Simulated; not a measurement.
Spin states of Hf(OH)4, started from a rough parent molecule geometry. Each multiplicity (1, 3) was relaxed separately from this start (or a copy with other small noise):

```xyz
9

Hf     0.0519    -0.2316    -0.0657
O      1.5351    -0.4165    -1.1143
H      2.1414     0.3143    -1.1237
O      0.4511    -0.0003     1.7615
H      0.3575     0.9088     2.0219
O     -0.6297     1.4506    -0.5922
H     -1.0945     1.4005    -1.4307
O     -1.3253    -1.5096    -0.1796
H     -1.4875    -1.9162     0.7227
```

Charge 0. Energies are electronic, without zero-point terms. Runs at multiplicity 5 are not shown (unconverged, doubtful or too high), so this orders the listed states alone. The multiplicity alone is fixed; the spatial state is the one that the search reached.

Task: Give the order of the spin states from PBE0/def2-TZVP with def2 ECPs (unrestricted).

Result: Singlet < triplet. The singlet lies lowest; the triplet follows 107.2 kcal/mol above it.

```csv
state,ΔE (kcal/mol),<S²>,point group,bonding,Hessian
singlet,0.0,0.00,S4,"centre tetrahedral (bonds: 4 Hf–O, 4 H–O)",minimum
triplet,107.2,2.01,C2,"centre four-coordinate with largest angles of 147° and 147° (bonds: 4 Hf–O, 4 H–O)",minimum
```

- singlet: distances Hf1–O2 1.936 Å, Hf1–O4 1.936 Å, Hf1–O6 1.936 Å, Hf1–O8 1.936 Å; angles at Hf1 109, 109, 109, 109, 110, 110°.
- triplet: distances Hf1–O2 1.923 Å, Hf1–O4 2.145 Å, Hf1–O6 1.923 Å, Hf1–O8 2.145 Å; angles at Hf1 60, 98, 98, 111, 147, 147°.

Spin–orbit coupling is left out, which matters for heavy atoms.
